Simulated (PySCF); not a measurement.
Species: C6H9ClO2.
SMILES: `C=C(CCl)OC(=O)CC`

Torsions of this conformer, `[CH2:1]=[C:2]([CH2:3][Cl:4])[O:5][C:6](=[O:7])[CH2:8][CH3:9]`: C1–C2–C3–Cl4 -115°, C1–C2–O5–C6 13°, C2–O5–C6–O7 -4°, O5–C6–C8–C9 -178°.

The closed-shell ground state was solved at several levels (PySCF, density fitting, gas phase, non-relativistic). Geometry: PBE0-D3(BJ)/def2-SVP, one conformer, isolated molecule.

```json
{"level": "PBE0/pcSseg-1", "basis functions": "205", "total energy (Eh)": "-844.0440", "HOMO (eV)": "-7.57", "LUMO (eV)": "-0.69", "gap (eV)": "6.88", "dipole (D)": "1.88"}
{"level": "wB97X-D/pcSseg-1", "basis functions": "205", "total energy (Eh)": "-844.5059", "HOMO (eV)": "-9.43", "LUMO (eV)": "1.11", "gap (eV)": "10.54", "dipole (D)": "1.92"}
```

Estimate the row for wB97X-D/def2-SVPD, a basis of 265 functions; the other rows only guide the guess.

Total energy -844.1697 Eh, HOMO -9.45 eV, LUMO 1.01 eV, gap 10.46 eV, dipole 1.91 D.

Over all these levels, which gives the widest orbital gap and which the narrowest?

wB97X-D/pcSseg-1 (range-separated hybrid) has the widest, 10.54 eV, and PBE0/pcSseg-1 (global hybrid, 25 % exact exchange) the narrowest, 6.88 eV. The two share the basis. From the narrowest to the widest the HOMO moves by -1.86 eV and the LUMO by +1.80 eV.

How far do the dipole and the HOMO energy spread over the levels?

The dipole runs from 1.88 to 1.92 D (mean 1.90 D) and the HOMO from -9.45 to -7.57 eV.

wB97X-D is run here without its empirical dispersion term; that term would change no orbital, density or response property at a fixed geometry.

Wall time of the runs with 18 atoms in the input: PBE0/pcSseg-1 NMR shielding, 34 s; wB97X-D/pcSseg-1 NMR shielding, 41 s; TDDFT wB97X-D/def2-SVPD, 6.8 min. They ran on one thread (processor not recorded). The times give a sense of scale, and aren't a controlled comparison.
